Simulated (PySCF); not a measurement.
Species: C5H7OS (doublet state).
Geometry (GFN2-xTB, Å), atoms numbered from 1 in this order:
```xyz
14
C5H7OS angstrom
C      1.8144   -0.6037   -0.1149
C      0.8070    0.4834    0.2502
S     -0.0272    0.1247    1.8329
C     -1.4913   -0.3363    1.0696
C     -1.6281    0.1497   -0.3205
C     -0.2717    0.5757   -0.8236
O     -0.0281    0.9367   -1.9431
H      2.6159   -0.6381    0.6188
H      1.3237   -1.5743   -0.1451
H      2.2358   -0.3912   -1.0954
H      1.3179    1.4445    0.3458
H     -2.3273   -0.5720    1.6964
H     -2.3024    1.0159   -0.4046
H     -2.0393   -0.6155   -0.9886
```

The species is `S1[C@@H](C)C(C[CH]1)=O` [radical].

Level of theory: UKS B3LYP, pcH-1 on C H O S, non-relativistic, mean-field spin-orbit, GIAO (PySCF). Isolated species at its GFN2-xTB geometry (one conformer only). The geometry wasn't refined by DFT: couplings that depend on bond lengths, twists or pyramidal angles can differ widely from those at the functional's own minimum. The SCF solution wasn't tested for stability.

Question: Match the computed a_iso(13C) values +123.6, -19.9, +6.4, +1.9 MHz with the sites C1; C4; C5; C6.

Answer: 
| site | a_iso (MHz) | ρ(0) (bohr⁻³) | position | distance from C4 (Å) | spin population | largest \|T\| (MHz) |
| --- | --- | --- | --- | --- | --- | --- |
| C1 | +6.4 | +0.0057 | 3 bonds from C4 | 3.52 | +0.01 | 1.4 |
| C4 | +123.6 | +0.1096 | largest spin population | 0.00 | +0.83 | 140.4 |
| C5 | -19.9 | -0.0177 | 1 bond from C4 | 1.48 | -0.06 | 3.2 |
| C6 | +1.9 | +0.0017 | 2 bonds from C4 | 2.43 | 0.00 | 1.6 |

Question: The isotropic 1H couplings, averaged over equivalent nuclei, are +106.8, +66.2, -46.6, +4.4, +1.8 MHz. Assign them to H8/H9/H10; H11; H12; H13; H14.

Answer: 
```
     site  a_iso (MHz)  ρ(0) (bohr⁻³)            position  distance from C4 (Å)  bound to  spin population there  largest |T| (MHz)
H8/H9/H10         +1.8        +0.0004     4 bonds from C4                  3.92        C1                  +0.01                2.9
      H11         +4.4        +0.0010  γ, 3 bonds from C4                  3.40        C2                  -0.01                4.1
      H12        -46.6        -0.0104   α, 1 bond from C4                  1.07        C4                  +0.83               34.2
      H13       +106.8        +0.0239  β, 2 bonds from C4                  2.16        C5                  -0.06                7.0
      H14        +66.2        +0.0148  β, 2 bonds from C4                  2.15        C5                  -0.06                9.2
```

ρ(0) is the spin density at the nucleus and T the dipolar tensor; a_iso includes a spin–orbit part; entries for several nuclei are means. The Mulliken spin populations are largest on C4 (+0.83), S3 (+0.20) and C5 (-0.06). The angles at C4 add up to 355.3°, so it is nearly planar; its axial dipolar tensor and the negative coupling of its proton fit spin in a p orbital normal to that plane.

The spin density at the nucleus, in bohr⁻³, is negative for C5 (-0.0177) and H12 (-0.0104), for instance. A restricted open-shell determinant has no negative spin density anywhere; here it arises because α and β orbitals differ (spin polarisation).

Nuclei that the bonding pattern makes equivalent are averaged, as if the motion that swaps them (rotation, inversion, ring flip) were fast.

On one thread, Arm Neoverse V2 (aarch64) (shared host), this took 77 s wall (with the writing of density and orbital grids) and 0.96 GiB of memory at its peak.
